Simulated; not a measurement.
Consider the ligand exchange at the Si–C bond: `[SiH3][CH2][AlH][Br]` + `[NH2][Cd][OH]` → `[NH2][Cd][O][SiH3]` + `[CH3][AlH][Br]`.

Computed with an electronic-structure code on PBE0-D4/def2-TZVP structures; ΔE is electronic, products minus reactants. CCSD(T)/CBS adds triple-zeta CCSD(T) − MP2 to the extrapolated MP2 energy (def2 sets, frozen cores). DFT in def2-TZVPP. B3LYP here is the variant with VWN-RPA as its local correlation; programs differ in this. def2 core potentials past Kr. For Br, Cd outer-core shells are correlated without core-valence functions, which leaves a few kJ/mol of doubt a bond. Scalar relativity is left out up to krypton. One conformer a species, not always the lowest.

`[SiH3][CH2][AlH][Br]`:

```xyz
10

Si    0.432   -1.139   -0.821
C    -0.719    0.240   -0.301
Al   -0.179    1.138    1.326
Br    1.412    2.737    1.174
H     0.581   -2.124    0.288
H    -0.069   -1.867   -2.017
H     1.781   -0.593   -1.129
H    -1.722   -0.180   -0.161
H    -0.762    0.968   -1.119
H    -0.754    0.820    2.759
```

`[NH2][Cd][OH]`:

Cartesian coordinates in Å:
```
N -1.595 0.033 -0.265
Cd 0.358 0.238 0.115
O 2.218 0.705 0.539
H -2.032 -0.643 0.350
H -1.764 -0.291 -1.210
H 2.815 -0.043 0.471
```

`[NH2][Cd][O][SiH3]`:

```xyz
9

N     0.608   -2.769    1.044
Cd    0.022   -1.127    0.068
O    -0.520    0.528   -0.831
Si   -0.328    2.116   -0.574
H    -0.184   -3.346    1.307
H     1.204   -3.351    0.466
H     1.111    2.521   -0.593
H    -1.035    2.882   -1.637
H    -0.877    2.545    0.749
```

`[CH3][AlH][Br]`:

Z-matrix (Å, degrees):
```
C
Al 1 1.939
H 1 1.091 2 112.6
H 1 1.095 2 110.4 3 121.2
H 1 1.095 2 110.5 3 -121.3
Br 2 2.266 1 119.4 3 0.0
H 2 1.579 1 124.6 3 -179.9
```

```tsv
level	ΔE (kJ/mol)
PBE-D4	-83.5
B3LYP-D4	-101.6
ωB97X-V	-101.4
B2PLYP	-106.0
PBE	-85.8
PBE0	-93.4
SCS-MP2/def2-TZVPP	-107.8
SCS-MP2/def2-QZVPP	-105.3
```

**Question.** What does CCSD(T)/CBS give? (An estimate is asked.)

**Answer.** The calculation gave: -97.9 kJ/mol. The listed levels differ from it by 14.4, -3.7, -3.5, -8.1, 12.1, 4.5, -9.9, -7.4 kJ/mol.

Largest T1 diagnostic among the species: 0.016.

From PBE to PBE0 (25 % exact exchange), in def2-TZVPP and without D4, ΔE moves by −7.6 kJ/mol. The D4 term adds +3.7 kJ/mol with B3LYP and +2.1 kJ/mol with PBE0; it sums over pairs of atoms, weighted by their polarisabilities, and B3LYP, whose exchange is more repulsive, gets the larger term.

CCSD(T)/CBS has its own doubt, a few kJ/mol and more with outer-core shells, so smaller differences from it don't rank the levels.

Wall-clock times of runs on species here (6 to 10 atoms): PBE-D4/def2-TZVPP single point (4 runs), 1.4 to 2.8 s each on 2 to 4 threads; B3LYP-D4/def2-TZVPP single point (4 runs), 2 to 6 s each on 2 to 4 threads; wB97X-V/def2-TZVPP single point (4 runs), 4.1 to 9.5 s each on 2 to 4 threads; MP2/def2-QZVPP single point (2 runs), 15 to 24 s each on 4 threads; PBE0-D4/def2-TZVP relaxation (4 runs), 10 to 79 s each on 2 to 4 threads; CCSD(T)/def2-TZVPP single point (4 runs), 3.7 s to 2.7 min each on 2 to 4 threads, plus one NVIDIA H100 GPU for 2 of the runs. They ran on various AMD EPYC, Arm Neoverse and Intel Xeon processors. The hosts and some GPUs were shared, and the program was a development build.
